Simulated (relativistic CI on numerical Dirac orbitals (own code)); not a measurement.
## Pa³⁺: 6p photoemission

Computed with this model: Dirac-Coulomb-Breit CI, orbitals from a KLI potential per configuration, model QED (radiative potential, 1s self-energy scaled to tabulated hydrogen-like ionisation energies), valence Slater integrals scaled by 0.7, multiplet model of photoemission in the sudden approximation; configurations [Rn] 5f2 → [Xe] 4f14 5d10 5f2 6s2 6p5; 80 K; Lorentzian 0.8 eV and Gaussian 0.5 eV FWHM. Energies are those of the free ion, without screening or charge transfer. The energies are binding energies and can lie tens of eV above those of solids. S is read from ⟨S²⟩ = S(S + 1).

free ion: ground-state S = 0.93, centroid 49.49 eV. Peaks (eV, height): 46.4 (100), 55.1 (45), 56.6 (34).

Strongest unbroadened transitions for free ion:

| Energy (eV) | Relative strength |
| --- | --- |
| 45.33 | 45.0 |
| 45.72 | 33.7 |
| 46.17 | 8.2 |
| 46.30 | 100.0 |
| 46.43 | 2.0 |
| 46.55 | 10.6 |
| 46.61 | 66.2 |
| 47.15 | 3.1 |
| 47.34 | 18.0 |
| 47.53 | 1.9 |
| 47.71 | 4.8 |
| 48.41 | 2.2 |
| 48.43 | 5.1 |
| 55.11 | 84.0 |
| 55.91 | 2.9 |
| 56.57 | 31.5 |
| 56.78 | 29.2 |
| 57.16 | 3.3 |
